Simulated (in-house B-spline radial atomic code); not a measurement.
Ionising Ac4+ with different functionals

Computed with a B-spline radial code for spherical atoms: scalar-relativistic (spin-free X2C) Hamiltonian, Fermi nucleus of rms radius 5.66974 fm, spin-polarised at highest spin, spherical fractional occupations for the functionals, the average over the highest-spin determinants for Hartree-Fock. The ionisation energy is the difference of two self-consistent energies, [Xe] 4f14 5d10 6s2 6p5 → [Xe] 4f14 5d10 6s2 6p4, without Breit or QED terms; ε is the level of the shell that loses the electron (its least bound occupied spin orbital). There is no spin-orbit coupling in this Hamiltonian.

Hybrids are left out here: with spherical fractional occupations of an open shell their exact exchange keeps a self-interaction that integer-occupation calculations don't have.

```
           method          rung  ΔSCF (eV)  -ε(6p) (eV)
     Hartree-Fock  Hartree-Fock      56.57        57.04
         LDA VWN5           LDA      58.15        52.53
         LDA PW92           LDA      58.15        52.52
LDA exchange-only           LDA      56.41        50.88
              PBE           GGA      57.72        52.17
           PBEsol           GGA      57.80        52.25
             BLYP           GGA      57.61        52.01
             RPBE           GGA      57.60        52.10
             PW91           GGA      57.82        52.27
             BP86           GGA      57.90        52.33
             AM05           GGA      57.80        52.25
             OLYP           GGA      57.59        52.15
             TPSS      meta-GGA      57.71        52.22
             SCAN      meta-GGA      57.78        52.46
           r2SCAN      meta-GGA      57.78        52.42
          revTPSS      meta-GGA      57.71        52.25
```

Problem. How do they compare with the NIST value?

Solution. NIST lists 55 eV ± 1.9 (tabulated theory, ground level to ground level). Errors run from +1.41 to +3.15 eV; all lie within about twice that uncertainty, so the table can't rank the methods. Hartree-Fock also lacks correlation.

Timing: 16 timed runs behind this took 0.3 to 0.57 s of wall time each (median 0.35 s), on one thread (processor not recorded).
